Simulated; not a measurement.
Values are calculated unless marked as measured or tabulated.
Problem. Species: neutral radon. Configuration: [Rn]. Level of theory: scalar-relativistic Kohn-Sham, PBE, spin-polarised, spherical densities, point nucleus (a radial shooting solver on a logarithmic mesh with Libxc functionals). Some entries of the table are withheld. Estimate them.

| orbital | occ. | eigenvalue (eV) | <1/r> (bohr^-1) |
|---|---|---|---|
| 1s | 2 | (1) | 109.5 |
| 2s | 2 | -17963.99 | 25.75 |
| 2p | 6 | -15225.34 | 22.18 |
| 3s | 2 | -4405.658 | 9.526 |
| 3p | 6 | -3631.638 | (2) |
| 3d | 10 | -2891.992 | 7.949 |
| 4s | 2 | -1050.330 | 4.126 |
| 4p | 6 | -797.0273 | 3.679 |
| 4d | 10 | -519.3245 | 3.317 |
| 4f | 14 | -216.6633 | 2.951 |
| 5s | 2 | -201.6459 | 1.791 |
| 5p | 6 | -127.7809 | 1.543 |
| 5d | 10 | -46.2660 | (3) |
| 6s | 2 | -21.8789 | 0.6954 |
| 6p | 6 | -7.7153 | 0.5155 |

Solution. 
(1) 1s eigenvalue (eV): -98652.83
(2) 3p <1/r> (bohr^-1): 8.505
(3) 5d <1/r> (bohr^-1): 1.221

The run behind this needed 0.31 s of wall time on one thread of AMD EPYC 7R43. The host was shared with other jobs.
